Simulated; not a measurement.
V10+, configuration [Ne] 3s2 3p1 (the NIST ground configuration).

All-electron calculation, scalar-relativistic Kohn-Sham, Wu-Cohen GGA, spin-polarised, spherical densities, finite nucleus; open shells are filled with parallel spins first; Fermi nuclear charge, rms radius 3.6002 fm. Program: a radial shooting solver on a logarithmic mesh with Libxc functionals.

Energy parts (eV):
| part | energy |
|---|---|
| total | -24764.967 |
| kinetic | 25012.147 |
| electron-nucleus | -55650.750 |
| Hartree | 6900.628 |
| exchange-correlation | -1026.991 |

Orbitals (lengths in bohr, moments of r in powers of bohr; r(max) is where P^2 peaks; r(90%) holds 90 % of the orbital's charge):
| orbital | occ. | eigenvalue (eV) | r(max) | <1/r> | r(90%) |
|---|---|---|---|---|---|
| 1s up | 1 | -5616.047 | 0.04351 | 22.83 | 0.119 |
| 1s down | 1 | -5615.424 | 0.04351 | 22.83 | 0.119 |
| 2s up | 1 | -843.4510 | 0.2547 | 4.834 | 0.474 |
| 2s down | 1 | -842.8083 | 0.2547 | 4.836 | 0.474 |
| 2p up | 3 | -746.2921 | 0.2067 | 4.740 | 0.444 |
| 2p down | 3 | -745.4889 | 0.2068 | 4.741 | 0.444 |
| 3s up | 1 | -270.7753 | 0.7590 | 1.738 | 1.20 |
| 3s down | 1 | -267.4747 | 0.7587 | 1.736 | 1.20 |
| 3p up | 1 | -242.5800 | 0.7562 | 1.662 | 1.23 |
| 3p down | 0 | -239.3372 | 0.7559 | 1.660 | 1.23 |
| 3d up | 0 | -201.1707 | 0.6683 | 1.503 | 1.22 |
| 3d down | 0 | -198.2573 | 0.6645 | 1.505 | 1.23 |
| 4s up | 0 | -128.4389 | 1.624 | 0.8699 | 2.31 |
| 4s down | 0 | -127.1973 | 1.628 | 0.8659 | 2.33 |

The highest occupied level is 3p up at -242.58 eV. The spin density at the nucleus is -0.4988 e/bohr^3 (1s -0.5673, 2s -0.1185, 3s 0.1870). The electron density at the nucleus is 9990 e/bohr^3 (large components only). For comparison, the ionisation energy in NIST's Atomic Spectra Database is 254.8 eV (semi-empirical). In exact Kohn-Sham theory the highest level is minus the ionisation energy, but local and semilocal functionals leave it too shallow, through self-interaction and a potential that decays too fast; potentials with the right tail come closer. The density falls to 0.001 e/bohr^3 at r = 1.87 bohr. Summed over all electrons, <r^2> = 3.107 bohr^2, which gives a Langevin (diamagnetic) susceptibility term of -2.46 x 10^-6 cm^3/mol.

Run on one thread of a shared host, so times are rough (Arm Neoverse N1): 0.17 s of CPU time, 0.17 s wall, 16 iterations on 2189 mesh points.
